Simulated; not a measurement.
Values are calculated unless marked as measured or tabulated.
Neutral moscovium, 115 electrons, occupied as [Rn] 5f14 6d10 7s2 7p3 (a chosen configuration; the ground configuration is not known). Level of theory: scalar-relativistic Kohn-Sham, LDA (Slater exchange, Perdew-Wang correlation), spin-unpolarised, spherical densities, finite nucleus; Fermi nuclear charge, rms radius 6.1 fm (estimated from 0.836 A^(1/3) + 0.57 fm) (a radial shooting solver on a logarithmic mesh with Libxc functionals).

Unscreened Slater integrals over Kohn-Sham orbitals (eV).

F0(7p,7p): 7.5503
F2(7p,7p): 4.0245
F0(7p,7s): 8.9184
G1(7p,7s): 4.0866
F0(7p,6d): 9.3965
F2(7p,6d): 3.0230
G1(7p,6d): 1.2877
G3(7p,6d): 1.0274
F0(7p,6p): 9.6693
F2(7p,6p): 2.1275
G0(7p,6p): 0.30213
G2(7p,6p): 0.42202
F0(7s,7s): 11.938
F0(7s,6d): 13.516
G2(7s,6d): 4.5331
F0(7s,6p): 14.415
G1(7s,6p): 1.7629
F0(6d,6d): 16.709
F2(6d,6d): 8.9393
F4(6d,6d): 6.0345
F0(6d,6p): 18.930
F2(6d,6p): 9.4740
G1(6d,6p): 10.754
G3(6d,6p): 6.8133
F0(6p,6p): 22.719
F2(6p,6p): 12.462

Derived for the open shells (J is the average intra-shell exchange parameter used in DFT+U). 7p: J = F2/5 = 0.8049 eV.

Timing: the calculation behind this took 3.1 s on one thread (processor not recorded).
